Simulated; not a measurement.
C₂H₅NSe (`CC(N)=[Se]`), 9 atoms. Total charge 0; spin multiplicity 1. Correlated methods include outer-core shells of Se, which these sets cover unevenly. Scalar relativity is left out up to krypton. All runs use 4 threads of an Arm Neoverse V1 on a shared host. Correlated methods freeze the cores.

(1) How many basis functions does each run have, and how long does it take? RKS r2SCANh-D4/def2-TZVPP energy; RKS PBE0-D4/def2-SVP energy; RKS ωB97M-V/def2-QZVPP energy; RKS B3LYP-D4/def2-TZVPP energy and forces; RKS PBE-D4/def2-TZVPP energy and forces; RKS ωB97M-V/def2-SVP energy; RHF-MP2/def2-QZVPP energy; RKS PBE0-D4/def2-TZVP relaxation (21 steps); RKS B97M-V/def2-TZVPP energy; direct RPA on PBE orbitals/def2-TZVPP energy; RKS PBE0-D4/def2-TZVP frequencies; RHF-CCSD(T)/def2-TZVPP energy. (An estimate is asked.)

## Answers

(1) The program gave: Other jobs shared the machine, so times are rough.

```tsv
level	job	functions	wall time	peak host memory (GiB)
RKS PBE0-D4/def2-SVP	energy	99	1.1 s	0.42
RKS PBE-D4/def2-TZVPP	energy and forces	211	2.4 s	0.25
RKS ωB97M-V/def2-SVP	energy	99	4.4 s	0.42
RKS B3LYP-D4/def2-TZVPP	energy and forces	211	4.9 s	0.53
RKS r2SCANh-D4/def2-TZVPP	energy	211	5.5 s	0.5
direct RPA on PBE orbitals/def2-TZVPP	energy	211	6.5 s	0.51
RKS B97M-V/def2-TZVPP	energy	211	9 s	0.32
RKS ωB97M-V/def2-QZVPP	energy	410	24 s	1.6
RHF-MP2/def2-QZVPP	energy	410	31 s	2.2
RKS PBE0-D4/def2-TZVP	relaxation (21 steps)	171	63 s	0.41
RKS PBE0-D4/def2-TZVP	frequencies	171	110 s	0.42
RHF-CCSD(T)/def2-TZVPP	energy	211	120 s	3.1
```

B3LYP here is the variant with VWN-RPA as its local correlation; programs differ in this.
